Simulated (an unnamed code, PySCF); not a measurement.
Molecule: GaCl, charge 0, multiplicity 3. 
Geometry from a B3LYP-D3(BJ)/def2-TZVP (unnamed code) optimisation:
```
Ga
Cl 1 2.1967
```
Charge 0, spin multiplicity 3. This triplet is an excited state (the ground state of GaCl is a closed-shell singlet), and all values below are for ionisation from the triplet.

Property: vertical ionisation energy (to the doublet state of charge +1; each state is the SCF solution reached for its spin), in eV. Conventions: valence correlation only, UHF/UKS for unpaired electrons, spin-orbit terms neglected. Frozen are the shells of the preceding noble gas and the d and f shells that filled before the atom's block. Non-relativistic. Basis-set limits of correlation are two-point, X^-3; Hartree-Fock from the larger set. [CCSD(T)-MP2]/basis is that difference in the basis named.

```tsv
level	program	vertical ionisation energy (eV)
HF/def2-QZVPPD	unnamed code	6.20
r2SCAN/def2-TZVPD	unnamed code	6.45
B3LYP/def2-TZVPD	unnamed code	6.26
wB97M-V/def2-TZVPD	unnamed code	6.23
MP2/def2-SVPD	unnamed code	6.32
MP2/def2-QZVPPD	unnamed code	6.37
MP2/CBS(def2-TZVPPD,def2-QZVPPD)	unnamed code	6.39
RI-MP2/def2-QZVPPD	unnamed code	6.37
SCS-MP2/def2-QZVPPD	unnamed code	6.29
CCSD/def2-SVPD	unnamed code	6.30
CCSD/def2-TZVPPD	unnamed code	6.30
CCSD(T)/def2-TZVPPD	unnamed code	6.29
RI-MP2/CBS(def2-TZVPPD,def2-QZVPPD)+[CCSD(T)-MP2]/def2-SVPD	unnamed code	6.35
RI-MP2/CBS(def2-TZVPPD,def2-QZVPPD)+[CCSD(T)-MP2]/def2-QZVPPD	unnamed code	6.37
CCSD(T)/CBS(def2-TZVPPD,def2-QZVPPD)	unnamed code	6.38
```

For comparison, minus the highest occupied orbital energy (PySCF): 3.39 eV at BP86/def2-TZVPD, 3.40 eV at TPSS/def2-TZVPD, 3.27 eV at M06-L/def2-TZVPD.
